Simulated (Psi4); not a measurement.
Here is a job for Psi4.
```
memory 2 GB

molecule mol {
0 3
  As   -0.000000   -0.000000   -1.127166
  As    0.000000    0.000000    1.127166
}

set basis def2-svp
set reference uks

energy('b3lyp')
print_variables()
```

Predict the total energy from B3LYP/def2-SVP (Psi4).

-4471.2210 Eh

Predict the nuclear repulsion energy from B3LYP/def2-SVP.

255.6296 Eh

Estimate the <S^2> that B3LYP/def2-SVP returns for this input.

2.004

What number of basis functions does B3LYP/def2-SVP give?

64

The input asks for a triplet, which is an excited state of As2: the ground state is a closed-shell singlet. The values belong to the triplet on which the SCF converged, which isn't shown to be the lowest triplet.
